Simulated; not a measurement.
Isomers of CH9NOSi2, relaxed with PBE0-D4/def2-TZVP; electronic energies, one conformer each and not always the lowest. Functionals use def2-TZVPP; CBS adds triple-zeta CCSD(T) − MP2 to the MP2 limit of def2-TZVPP and def2-QZVPP.

Task: Order them by energy at frozen-core CCSD(T)/CBS, lowest first. (Estimate.)
A. `CN([SiH3])[SiH2]O`
B. `C[SiH](N)O[SiH3]`
C. `CO[SiH](N)[SiH3]`

Result: B (0.0 kcal/mol), A (34.3 kcal/mol), C (52.1 kcal/mol).

Task: How do r2SCAN-D4, MP2/CBS(def2), B3LYP-D4, ωB97M-V place them (kcal/mol, against `C[SiH](N)O[SiH3]`)? (Best estimate.)

Result: The calculation gave: 
```
             isomer  r2SCAN-D4  MP2/CBS(def2)  B3LYP-D4  ωB97M-V
`CN([SiH3])[SiH2]O`       35.4           34.9      34.1     34.5
 `CO[SiH](N)[SiH3]`       50.4           55.4      50.0     52.2
```

B3LYP here is the variant with VWN-RPA as its local correlation; programs differ in this.

Wall times of runs on species here: PBE0-D4/def2-TZVP relaxation (3 runs), 40 s to 1.9 min each. They ran on one NVIDIA H100 GPU, with 2 threads of AMD EPYC 7R13. Shared hosts and GPUs; development build.
